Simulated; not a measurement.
Reaction (cleavage of the Si–As bond): `[SiH3]C[AsH][SiH3]` + `[OH][SnH2][Cl]` → `[SiH3][O][SnH2][Cl]` + `[SiH3]C[AsH2]`

Isolated molecules relaxed with PBE0-D4/def2-TZVP; ΔE leaves out vibrations. CCSD(T)/CBS adds triple-zeta CCSD(T) − MP2 to the extrapolated MP2 energy (def2 sets, frozen cores). DFT in def2-TZVPP. B3LYP here is the variant with VWN-RPA as its local correlation; programs differ in this. Elements past krypton have def2 core potentials. For As, Sn outer-core shells are correlated without core-valence functions, which leaves a few kJ/mol of doubt a bond. Scalar relativity is left out up to krypton. One conformer a species, not always the lowest.

| level | ΔE (kcal/mol) | difference from CCSD(T)/CBS |
| --- | --- | --- |
| PBE-D4 | -13.1 | 5.3 |
| r2SCAN-D4 | -17.0 | 1.4 |
| PBE0-D4 | -14.9 | 3.5 |
| B3LYP-D4 | -18.3 | 0.1 |
| ωB97X-V | -18.4 | 0.0 |
| ωB97M-V | -18.4 | 0.0 |
| B2PLYP | -19.0 | -0.6 |
| PBE | -13.1 | 5.3 |
| r2SCAN | -17.0 | 1.4 |
| PBE0 | -15.0 | 3.4 |
| B3LYP | -18.4 | 0.0 |
| HF/def2-TZVPP | -24.4 | -6.0 |
| MP2/def2-TZVPP | -18.6 | -0.2 |
| SCS-MP2/def2-TZVPP | -20.2 | -1.8 |
| CCSD/def2-TZVPP | -19.6 | -1.2 |
| CCSD(T)/def2-TZVPP | -18.7 | -0.3 |
| HF/def2-QZVPP | -25.0 | -6.6 |
| MP2/def2-QZVPP | -18.6 | -0.2 |
| SCS-MP2/def2-QZVPP | -20.2 | -1.8 |
| HF/CBS(def2) | -25.1 | -6.7 |
| MP2/CBS(def2) | -18.3 | 0.1 |
| CCSD/CBS(def2) | -19.3 | -0.9 |
| CCSD(T)/CBS | -18.4 | 0 |

Largest T1 diagnostic among the species: 0.013.

In def2-TZVPP, CCSD(T) changes the Hartree–Fock value by +5.7 kcal/mol (the triples alone add +0.9 kcal/mol) and MP2 changes it by +5.8 kcal/mol. From PBE to PBE0 (25 % exact exchange), in def2-TZVPP and without D4, ΔE moves by −1.8 kcal/mol.

CCSD(T)/CBS has its own doubt, a few kJ/mol and more with outer-core shells, so smaller differences from it don't rank the levels.

Wall times of runs on species here (6 to 13 atoms): PBE-D4/def2-TZVPP single point (4 runs), 1.3 to 3.9 s each; r2SCAN-D4/def2-TZVPP single point (4 runs), 2.4 to 8.5 s each; B97M-V/def2-TZVPP single point (3 runs), 3.8 to 16 s each; wB97M-V/def2-TZVPP single point (4 runs), 6 to 20 s each; MP2/def2-QZVPP single point (4 runs), 10 to 45 s each; CCSD(T)/def2-TZVPP single point (4 runs), 31 s to 6.6 min each. They ran on 2 to 4 threads of Arm Neoverse V1 or Intel Xeon Platinum 8581C (where recorded). Some hosts were shared, and the program was a development build.
